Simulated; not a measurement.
Problem. Fr4+, 83 electrons, occupied as [Hg] 6p3. All-electron calculation, scalar-relativistic Kohn-Sham, PBE, spin-unpolarised, spherical densities, finite nucleus; Fermi nuclear charge, rms radius 5.6951 fm. Program: a radial shooting solver on a logarithmic mesh with Libxc functionals. Some entries of the table are withheld. Estimate them.

| orbital | occ. | eigenvalue (eV) | r(max) (bohr) |
|---|---|---|---|
| 1s | 2 | -101350.2 | 0.008955 |
| 2s | 2 | -18576.56 | 0.05254 |
| 2p | 6 | -15717.19 | 0.04426 |
| 3s | 2 | (1) | 0.1483 |
| 3p | 6 | -3807.059 | 0.1497 |
| 3d | 10 | (2) | 0.1221 |
| 4s | 2 | -1147.083 | 0.3317 |
| 4p | 6 | -883.0078 | 0.3519 |
| 4d | 10 | -596.2893 | 0.3561 |
| 4f | 14 | -285.0670 | 0.3142 |
| 5s | 2 | -262.0775 | 0.7039 |
| 5p | 6 | -184.0044 | 0.7823 |
| 5d | 10 | -97.7579 | 0.9055 |
| 6s | 2 | -65.9334 | 1.548 |
| 6p | 3 | (3) | (4) |

Solution. 
(1) 3s eigenvalue (eV): -4613.400
(2) 3d eigenvalue (eV): -3044.919
(3) 6p eigenvalue (eV): -47.3483
(4) 6p r(max) (bohr): 1.834

Timing: the run behind this took 0.16 s of wall time on one thread (processor not recorded).
